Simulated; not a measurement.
**Molecular dynamics of AlH8N3**

Input file:

```yaml
crystal:
  periodic: [false, false, false]
  atoms:
    - { symbol: Al, position_ang: [-0.083626, 0.26359, 0.020919] }
    - { symbol: "N", position_ang: [-0.148189, 0.205786, 1.932496] }
    - { symbol: H, position_ang: [-0.979346, -0.048474, 2.461477] }
    - { symbol: H, position_ang: [0.685744, -0.063812, 2.449302] }
    - { symbol: "N", position_ang: [1.529616, 0.166735, -0.748467] }
    - { symbol: H, position_ang: [1.82214, -0.594666, -1.348015] }
    - { symbol: H, position_ang: [2.14478, 0.961149, -0.868231] }
    - { symbol: "N", position_ang: [-1.556167, -0.413209, -0.731401] }
    - { symbol: H, position_ang: [-2.384332, -0.702814, -0.226695] }
    - { symbol: H, position_ang: [-1.762102, -0.33811, -1.71968] }
    - { symbol: H, position_ang: [-0.109976, 2.066624, 0.568697] }
    - { symbol: H, position_ang: [-0.124539, 1.496102, 1.415999] }
basis:
  gaussian: { orbitals: "6-31G*" }
hamiltonian:
  xc: b3lyp
  dispersion: d4
md:
  timestep: 0.5
  n_steps: 200
  ensemble: nve
  temperature: 300.0
  initial_velocities: maxwell_boltzmann
  seed: 11549
```

Command:

```bash
$ dft run input.yaml --threads 1 --pin off --max-ram 2048MiB --backend cpu --events-out ev --progress --plain --runs-dir out
```

It starts at the highest image of a converged band. Of that band: Neighbouring images differ by up to 1.3 eV, so the band resolves the path poorly. A vibrational analysis at the climbing image gives one clearly imaginary mode, 1279i cm⁻¹: a first-order saddle point.

Output, in part (step lines, the closing report, with atoms numbered from 0):

```
md step     0: t =     0.00 fs  T =   300.0 K  F+E_penalty+E_count = -11198.73471043 eV  E_kin = 0.387780 eV  conserved = -11198.34693044 eV  (26 SCF iters)
[... lines left out ...]
Total energy: -11199.35220183 eV, -411.5686022235 hartree
Atom 0 at    -0.054863    -0.217260     0.160184 Å, force     0.619433     0.964576    -0.736033 eV/Å
Atom 1 at     0.043372    -0.245041     1.945823 Å, force    -1.382891     0.014272     0.601491 eV/Å
Atom 2 at    -0.796902    -0.051956     2.506305 Å, force     0.189471    -0.324781    -0.492891 eV/Å
Atom 3 at     0.792071    -0.006941     2.569064 Å, force     0.748991    -0.000024    -0.190739 eV/Å
Atom 4 at     1.432567     0.331971    -0.677153 Å, force     0.003523    -0.247370     0.231398 eV/Å
Atom 5 at     1.644626     0.609437    -1.628720 Å, force    -0.169308    -0.175338     0.154712 eV/Å
Atom 6 at     2.246859     0.435434    -0.088385 Å, force     0.292365     0.097718    -0.111045 eV/Å
Atom 7 at    -1.564464    -0.225313    -0.793362 Å, force     1.128963     0.037213     0.485468 eV/Å
Atom 8 at    -2.394267    -0.416715    -0.311248 Å, force    -1.646445    -0.341710     0.758497 eV/Å
Atom 9 at    -1.741064    -0.280193    -1.772029 Å, force     0.215885    -0.024420    -0.700780 eV/Å
Atom 10 at    -1.274878     8.535682    -1.619765 Å, force     0.070053    -0.202534     0.373836 eV/Å
Atom 11 at    -1.152032     8.179916    -0.965306 Å, force    -0.070040     0.202397    -0.373915 eV/Å
Dipole moment:    -0.069762     0.001562     0.066268 e Å
```

The steps, from the saved trajectory:

```tsv
time (fs)	T (K)	potential energy less start (eV)	conserved less start (meV/atom)
0	300	0.000	0.00
3	193	0.140	0.22
6	204	0.127	0.16
9	326	-0.033	0.02
12	377	-0.097	0.22
15	528	-0.294	0.12
18	683	-0.494	0.04
21	734	-0.559	0.19
24	805	-0.652	0.06
27	787	-0.628	0.11
30	750	-0.580	0.23
33	803	-0.649	0.07
36	788	-0.630	0.12
39	805	-0.650	0.20
42	884	-0.753	0.09
45	863	-0.725	0.15
48	828	-0.680	0.20
51	858	-0.720	0.07
54	806	-0.653	0.14
57	751	-0.581	0.21
60	778	-0.617	0.13
63	780	-0.618	0.15
66	760	-0.593	0.15
69	751	-0.582	0.11
72	730	-0.554	0.16
75	689	-0.501	0.17
78	642	-0.441	0.15
81	639	-0.437	0.12
84	653	-0.455	0.13
87	671	-0.477	0.15
90	729	-0.553	0.15
93	776	-0.613	0.16
96	790	-0.632	0.11
99	778	-0.617	0.10
```

All steps were run. The conserved energy stayed within 0.29 meV per atom of its start (net change 0.1 meV per atom), so the integration is sound. The kinetic energy rose, since the run started high on the potential surface and went downhill. It ends in pieces (AlH6N3 + H2), so much of that is their flight and rotation, not heat. A run of 0.1 ps of so small a system gives no equilibrium averages. The orbitals stay closed-shell, which can raise the energy where a bond breaks towards radicals; this wasn't checked here.

Between its relaxed ends the band would form Al1–H11, N2–H12 and break H11–H12. These pairs go: Al1–H11 1.88 → 9.02 Å, N2–H12 1.39 → 8.99 Å, H11–H12 1.02 → 0.76 Å. In the last frame they stand as before the step (other bonds may differ from the relaxed reactants and products). Also parted: Al1–H12 1.86 → 8.54 Å. It ends as AlH6N3 + H2. Pairs count as bonded within 1.25 times the sum of covalent radii (0.12 Å more for H–H).

Last frame:

```xyz
12
Properties=species:S:1:pos:R:3
Al -0.055 -0.217 0.160
N 0.043 -0.245 1.946
H -0.797 -0.052 2.506
H 0.792 -0.007 2.569
N 1.433 0.332 -0.677
H 1.645 0.609 -1.629
H 2.247 0.435 -0.088
N -1.565 -0.225 -0.793
H -2.394 -0.417 -0.311
H -1.741 -0.280 -1.772
H -1.275 8.536 -1.620
H -1.152 8.180 -0.965
```

Run time: 12 min on 1 thread of Arm Neoverse V1 (shared host), peak memory 0.16 GiB.
